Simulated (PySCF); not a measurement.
## Finite-field polarisability of H⁻ (hydrogen, charge -1)

1s2, closed-shell 1S. Calculation: PySCF 2.14, in dyall-acv3z (10s3p2d, 29 functions); scalar relativity by spin-free X2C-1e. Frozen: nothing. Energy changes in a uniform field (μhartree):

```tsv
axis	F (au)	HF	MP2	CCSD	CCSD(T)
x	0.0024	-97.962	-101.274	-114.006	-114.006
x	0.0048	-391.759	-404.932	-455.722	-455.722
```

(1) Derive α along x at CCSD(T) from the two fields.

(2) And the mean polarisability at each level?

The polarisability of an anion needs two sets of diffuse s and p functions; this basis lacks them, so these values show the method and not the converged property.

Answers

(1) With ΔE = −αF²/2 − γF⁴/24, α = −(16 ΔE(F) − ΔE(2F))/(6F²) = 39.59 bohr³.

(2) HF 34.02, MP2 35.17, CCSD 39.59, CCSD(T) 39.59 bohr³.
